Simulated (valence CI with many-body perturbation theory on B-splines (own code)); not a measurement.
Ra⁵⁵⁺: electric-dipole lines

Method: valence CI with perturbative core correlation (CI+MBPT): five valence electrons over a frozen Dirac-Fock core [Ar] 3d10, radial functions for each j: 9 s, 9 p, 8 d, 6 f, 3 g, 1 h, with the one-electron correlation potential Σ1 (screened to all orders), the two-electron term Σ2, the three-electron term Σ3, Breit, model QED; selected single and double excitations, second order for the rest (own B-spline code, finite nucleus).

The last digits are not significant, and no measured levels were compared; by estimate large intervals hold to a few tenths of a per cent, small ones and those within an open d or f shell to about a per cent. Among the levels kept, up to 350 cm⁻¹ of a level comes from second order outside the variational space, and about a tenth of that is noise between levels of different J, which matters for small intervals.

Lines 51 to 100 of 199 in falling wavelength, among levels below 50.409 Ry, chosen from the strongest by gf and those to the six lowest levels. Wavelengths and rates use the calculated energies. Electric multipoles are in the length gauge, E1 and E2 with the static RPA response of the core. Weak lines are less certain than strong ones. Lines between different terms over intervals too small for the method are left out, as are lines whose strength nearly cancels. The highest levels of a list are the least certain.

Levels are named by their leading jj configuration (3d3/2^4 stands for four electrons in 3d with j = 3/2), which in mixed levels can hold well under half, so a name can repeat and another be missing. Letters in brackets count levels of one name in rising energy.

| λ vac (nm) | Upper | Lower | A (s⁻¹) | S (a.u.) |
| --- | --- | --- | --- | --- |
| 8.291 | (4s 4p1/2^2 4p3/2 4d5/2) J=5/2 [b] | (4s^2 4p1/2 4p3/2 4d5/2) J=5/2 [b] | 1.90e+10 | 3.21e-02 |
| 8.179 | (4s 4p1/2 4p3/2^3) J=1/2 | (4s^2 4p3/2^3) J=3/2 | 5.01e+10 | 2.71e-02 |
| 8.176 | (4s 4p1/2^2 4p3/2^2) J=3/2 | (4s^2 4p1/2 4p3/2^2) J=5/2 | 6.32e+10 | 6.82e-02 |
| 8.129 | (4s 4p1/2^2 4p3/2 4d3/2) J=3/2 [b] | (4s^2 4p1/2 4p3/2 4d3/2) J=1/2 [a] | 8.84e+09 | 9.37e-03 |
| 8.124 | (4s 4p1/2^2 4p3/2 4d3/2) J=3/2 [b] | (4s^2 4p1/2 4p3/2 4d3/2) J=3/2 [a] | 4.41e+09 | 4.66e-03 |
| 8.118 | (4s 4p1/2^2 4p3/2 4d5/2) J=7/2 [a] | (4s^2 4p1/2 4p3/2 4d5/2) J=7/2 [a] | 8.01e+09 | 1.69e-02 |
| 8.108 | (4s 4p1/2 4p3/2^3) J=3/2 [b] | (4s^2 4p3/2^3) J=3/2 | 3.59e+10 | 3.78e-02 |
| 8.071 | (4s 4p1/2^2 4p3/2 4d3/2) J=3/2 [b] | (4s^2 4p1/2 4p3/2 4d3/2) J=5/2 [a] | 3.31e+10 | 3.43e-02 |
| 8.067 | (4s 4p1/2^2 4p3/2 4d5/2) J=7/2 [b] | (4s^2 4p1/2 4p3/2 4d5/2) J=9/2 | 4.30e+10 | 8.91e-02 |
| 8.015 | (4s 4p1/2^2 4p3/2 4d3/2) J=5/2 [b] | (4s^2 4p1/2 4p3/2 4d3/2) J=7/2 | 6.08e+10 | 9.27e-02 |
| 7.921 | (4s 4p1/2^2 4p3/2^2) J=1/2 | (4s^2 4p1/2 4p3/2^2) J=3/2 | 2.20e+08 | 1.08e-04 |
| 7.822 | (4s 4p1/2^2 4p3/2^2) J=3/2 | (4s^2 4p1/2 4p3/2^2) J=3/2 | 2.09e+10 | 1.97e-02 |
| 7.752 | (4s 4p1/2^2 4p3/2 4d5/2) J=3/2 [b] | (4s^2 4p1/2 4p3/2 4d5/2) J=5/2 [a] | 1.35e+10 | 1.25e-02 |
| 7.712 | (4s 4p1/2^2 4p3/2 4d3/2) J=1/2 [b] | (4s^2 4p1/2 4p3/2 4d3/2) J=1/2 [a] | 1.04e+10 | 4.70e-03 |
| 7.708 | (4s 4p1/2^2 4p3/2 4d3/2) J=1/2 [b] | (4s^2 4p1/2 4p3/2 4d3/2) J=3/2 [a] | 4.67e+10 | 2.11e-02 |
| 7.707 | (4s 4p1/2^2 4p3/2 4d3/2) J=5/2 [b] | (4s^2 4p1/2 4p3/2 4d3/2) J=3/2 [a] | 5.27e+09 | 7.14e-03 |
| 7.674 | (4s 4p1/2^2 4p3/2 4d5/2) J=7/2 [b] | (4s^2 4p1/2 4p3/2 4d5/2) J=7/2 [a] | 1.95e+10 | 3.48e-02 |
| 7.489 | (4s 4p1/2^2 4p3/2 4d5/2) J=5/2 [b] | (4s^2 4p1/2 4p3/2 4d5/2) J=3/2 [a] | 4.66e+09 | 5.79e-03 |
| 6.873 | (4s 4p1/2^2 4p3/2 4d3/2) J=5/2 [a] | (4s 4p1/2^2 4p3/2^2) J=3/2 | 7.83e+09 | 7.53e-03 |
| 6.841 | (4s 4p1/2^2 4p3/2 4d3/2) J=3/2 [a] | (4s 4p1/2^2 4p3/2^2) J=3/2 | 6.48e+09 | 4.10e-03 |
| 6.830 | (4s 4p1/2^2 4p3/2 4d3/2) J=1/2 [a] | (4s 4p1/2^2 4p3/2^2) J=3/2 | 1.44e+10 | 4.54e-03 |
| 6.816 | (4s^2 4p1/2 4d3/2^2) J=5/2 | (4s^2 4p1/2 4p3/2 4d3/2) J=3/2 [b] | 4.60e+09 | 4.32e-03 |
| 6.767 | (4s 4p1/2^2 4p3/2 4d3/2) J=3/2 [a] | (4s 4p1/2^2 4p3/2^2) J=1/2 | 9.68e+09 | 5.92e-03 |
| 6.756 | (4s 4p1/2^2 4p3/2 4d3/2) J=1/2 [a] | (4s 4p1/2^2 4p3/2^2) J=1/2 | 9.17e+09 | 2.79e-03 |
| 6.725 | (4s^2 4p1/2 4d3/2^2) J=5/2 | (4s^2 4p1/2 4p3/2 4d3/2) J=5/2 [b] | 1.08e+10 | 9.72e-03 |
| 6.559 | (4s^2 4p1/2 4p3/2 4d3/2) J=3/2 [a] | (4s^2 4p1/2 4p3/2^2) J=1/2 | 7.60e+09 | 4.24e-03 |
| 6.556 | (4s^2 4p1/2 4p3/2 4d3/2) J=1/2 [a] | (4s^2 4p1/2 4p3/2^2) J=1/2 | 6.92e+09 | 1.93e-03 |
| 6.297 | (4s^2 4p1/2 4p3/2 4d3/2) J=5/2 [a] | (4s^2 4p1/2 4p3/2^2) J=5/2 | 1.89e+10 | 1.40e-02 |
| 6.265 | (4s^2 4p1/2 4p3/2 4d3/2) J=3/2 [a] | (4s^2 4p1/2 4p3/2^2) J=5/2 | 2.12e+10 | 1.03e-02 |
| 6.235 | (4s 4p1/2^2 4p3/2 4d3/2) J=3/2 [b] | (4s 4p1/2^2 4p3/2^2) J=3/2 | 2.58e+10 | 1.23e-02 |
| 6.173 | (4s 4p1/2^2 4p3/2 4d3/2) J=3/2 [b] | (4s 4p1/2^2 4p3/2^2) J=1/2 | 8.41e+09 | 3.90e-03 |
| 6.141 | (4s 4p1/2^2 4p3/2 4d3/2) J=5/2 [a] | (4s 4p1/2^2 4p3/2^2) J=5/2 | 2.27e+10 | 1.56e-02 |
| 6.115 | (4s 4p1/2^2 4p3/2 4d3/2) J=3/2 [a] | (4s 4p1/2^2 4p3/2^2) J=5/2 | 4.32e+10 | 1.95e-02 |
| 6.100 | (4s^2 4p1/2 4d3/2^2) J=5/2 | (4s^2 4p1/2 4p3/2 4d3/2) J=7/2 | 5.55e+09 | 3.73e-03 |
| 6.092 | (4s^2 4p1/2 4d3/2^2) J=1/2 | (4s^2 4p1/2 4p3/2 4d3/2) J=1/2 [b] | 2.52e+10 | 5.63e-03 |
| 6.085 | (4s^2 4p1/2 4p3/2 4d3/2) J=5/2 [a] | (4s^2 4p1/2 4p3/2^2) J=3/2 | 1.23e+07 | 8.21e-06 |
| 6.076 | (4s^2 4p1/2 4p3/2 4d3/2) J=7/2 | (4s^2 4p1/2 4p3/2^2) J=5/2 | 3.71e+09 | 3.28e-03 |
| 6.058 | (4s^2 4p1/2 4d3/2^2) J=1/2 | (4s^2 4p1/2 4p3/2 4d3/2) J=3/2 [b] | 1.15e+10 | 2.52e-03 |
| 6.055 | (4s^2 4p1/2 4p3/2 4d3/2) J=3/2 [a] | (4s^2 4p1/2 4p3/2^2) J=3/2 | 1.23e+10 | 5.39e-03 |
| 6.053 | (4s^2 4p1/2 4p3/2 4d3/2) J=1/2 [a] | (4s^2 4p1/2 4p3/2^2) J=3/2 | 1.48e+10 | 3.23e-03 |
| 6.046 | (4s^2 4p1/2^2 4d3/2) J=3/2 | (4s^2 4p1/2^2 4p3/2) J=3/2 | 3.64e+10 | 1.59e-02 |
| 5.987 | (4s 4p1/2^2 4p3/2 4d3/2) J=1/2 [b] | (4s 4p1/2^2 4p3/2^2) J=3/2 | 2.92e+10 | 6.17e-03 |
| 5.986 | (4s 4p1/2^2 4p3/2 4d3/2) J=5/2 [b] | (4s 4p1/2^2 4p3/2^2) J=3/2 | 3.26e+09 | 2.07e-03 |
| 5.939 | (4s 4p1/2^2 4p3/2 4d3/2) J=7/2 | (4s 4p1/2^2 4p3/2^2) J=5/2 | 4.54e+09 | 3.76e-03 |
| 5.930 | (4s 4p1/2^2 4p3/2 4d3/2) J=1/2 [b] | (4s 4p1/2^2 4p3/2^2) J=1/2 | 1.47e+10 | 3.02e-03 |
| 5.928 | (4s^2 4p1/2 4d3/2^2) J=3/2 | (4s^2 4p1/2 4p3/2 4d3/2) J=1/2 [b] | 8.23e+09 | 3.38e-03 |
| 5.920 | (4s^2 4p1/2 4d3/2^2) J=5/2 | (4s^2 4p1/2 4p3/2 4d3/2) J=3/2 [a] | 1.65e+10 | 1.02e-02 |
| 5.897 | (4s^2 4p1/2 4d3/2^2) J=3/2 | (4s^2 4p1/2 4p3/2 4d3/2) J=3/2 [b] | 1.26e+10 | 5.08e-03 |
| 5.892 | (4s^2 4p1/2 4d3/2^2) J=5/2 | (4s^2 4p1/2 4p3/2 4d3/2) J=5/2 [a] | 1.87e+10 | 1.13e-02 |
| 5.828 | (4s^2 4p1/2 4d3/2^2) J=3/2 | (4s^2 4p1/2 4p3/2 4d3/2) J=5/2 [b] | 1.89e+10 | 7.40e-03 |

Run time: the calculation behind this took 3.7 min of wall time on one thread of Arm Neoverse V1. The host was shared with other jobs.
